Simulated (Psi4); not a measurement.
H$_{3}$B, singlet, geometry from GFN2-xTB. Base run: Psi4 with MP2/6-31G*.

Here is a job for Psi4.
```
memory 2 GB

molecule mol {
0 1
  B     0.000000    0.000000   -0.000000
  H    -1.135864   -0.056950   -0.250068
  H     0.422067   -0.569597    0.923787
  H     0.713797    0.626546   -0.673719
}

set basis 6-31g*
set reference rhf

energy('mp2')
print_variables()
```

Variants of this job, named by their change:

| change | ΔE vs base (kcal/mol) | SCF-reference <S^2> | SCF cycles |
|---|---|---|---|
| base | 0.000 | 0.000 | 7 |
| charge = 2; multiplicity = 1 | 867.2 | 0.000 | 13 |
| charge = 0; multiplicity = 5 | 395.3 | 6.007 | 26 |
| reference = unrestricted | 0.000 | 0.000 | 7 |
| charge = 1; multiplicity = 4 | 412.2 | 3.755 | 10 |
| charge = 1; multiplicity = 2 | 300.1 | 0.763 | 23 |
| charge = -1; multiplicity = 2 | 33.41 | 0.762 | 11 |
| charge = 0; multiplicity = 3 | 131.4 | 2.008 | 22 |

Open shells are given as the SCF converged; they aren't shown to be the lowest states, and a large step between rows can be another state.

All states are at the same geometry, so the differences are vertical. Another spin state of an ion may lie lower. Anions depend strongly on diffuse functions, and one that lies above the neutral species isn't bound at this level. A row whose <S^2> is well above S(S+1) is a mixture of spin states.
